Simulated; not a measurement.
Consider the ligand exchange at a B–C bond: `B/C=[N]\[AlH][SiH3]` + `[OH][AlH][CH2]S` → `B[O][AlH][CH2]S` + `C=[N][AlH][SiH3]`.

Gas-phase electronic energies from the program, PBE0-D4/def2-TZVP geometries. CBS: MP2 limit from def2 TZ/QZ plus the TZ coupled-cluster correction, frozen cores. One conformer a species, not always the lowest. Close contacts that the SMILES don't draw, and that count in the energies: N···B 1.76 Å in `B/C=[N]\[AlH][SiH3]`.

`B/C=[N]\[AlH][SiH3]`:

```xyz
12

B     1.378   -1.125    0.188
C     1.190   -1.001    1.712
N     0.033   -0.805    1.274
Al   -0.929   -0.559   -0.261
Si   -1.089    1.779   -0.942
H     1.334   -2.211   -0.319
H     1.722   -0.140   -0.414
H     1.524   -1.006    2.746
H    -1.794   -1.806   -0.695
H    -0.831    1.923   -2.402
H    -0.094    2.612   -0.212
H    -2.445    2.339   -0.675
```

`[OH][AlH][CH2]S`:

Z-matrix (Å, degrees):
```
C
Al 1 1.965
S 1 1.801 2 109.9
H 1 1.095 2 108.9 3 121.6
H 1 1.095 2 108.8 3 -121.6
O 2 1.692 1 120.8 3 0.6
H 2 1.577 1 121.9 3 -179.5
H 3 1.345 1 99.9 2 -179.8
H 6 0.957 2 123.5 1 0.0
```

`B[O][AlH][CH2]S`:

Cartesian coordinates in Å:
```
B -1.153 -0.116 -2.303
O -0.549 -0.653 -1.242
Al 0.225 -1.176 0.156
C 0.739 0.152 1.495
S 0.275 1.816 0.983
H -2.351 0.005 -2.306
H -0.493 0.232 -3.248
H 0.501 -2.719 0.323
H 0.257 -0.114 2.442
H 1.820 0.078 1.651
H 0.731 2.496 2.050
```

`C=[N][AlH][SiH3]`:

```xyz
10

C     0.562    2.364    0.699
N    -0.140    1.371    0.440
Al   -1.084   -0.053    0.071
Si    0.175   -2.021   -0.651
H     0.964    2.557    1.705
H     0.824    3.116   -0.061
H    -2.654    0.070    0.238
H    -0.058   -3.182    0.257
H    -0.232   -2.458   -2.018
H     1.642   -1.762   -0.680
```

| species | MP2/def2-TZVPP energy (Eh) |
| --- | --- |
| `B/C=[N]\[AlH][SiH3]` | -652.63268 |
| `[OH][AlH][CH2]S` | -755.89059 |
| `B[O][AlH][CH2]S` | -781.28871 |
| `C=[N][AlH][SiH3]` | -627.27100 |

Question: Work out ΔE.

Answer: ΔE = (-781.28871) + (-627.27100) − (-652.63268) − (-755.89059) = -0.03644 Eh = -95.7 kJ/mol. CCSD(T)/CBS gives -103.2 kJ/mol.

Largest T1 diagnostic among the species: 0.016.

The D4 term adds +5.4 kJ/mol with B3LYP and +2.6 kJ/mol with PBE0; it sums over pairs of atoms, weighted by their polarisabilities, and B3LYP, whose exchange is more repulsive, gets the larger term. From PBE to PBE0 (25 % exact exchange), in def2-TZVPP and without D4, ΔE moves by −6.8 kJ/mol.

B3LYP here is the variant with VWN-RPA as its local correlation; programs differ in this.

Wall times of runs on species here (9 to 12 atoms): PBE0-D4/def2-TZVPP single point (4 runs), 2.8 to 4.1 s each on 2 to 4 threads; PBE0-D4/def2-TZVP relaxation (4 runs), 41 s to 3.9 min each on 2 to 4 threads; CCSD(T)/def2-TZVPP single point (4 runs), 43 s to 2.6 min each on 2 to 4 threads; PBE0-D4/def2-TZVP vibrational analysis (2 runs), 2.1 to 2.5 min each on 2 threads. They ran on various Arm Neoverse and Intel Xeon processors. The hosts were shared, and the program was a development build.
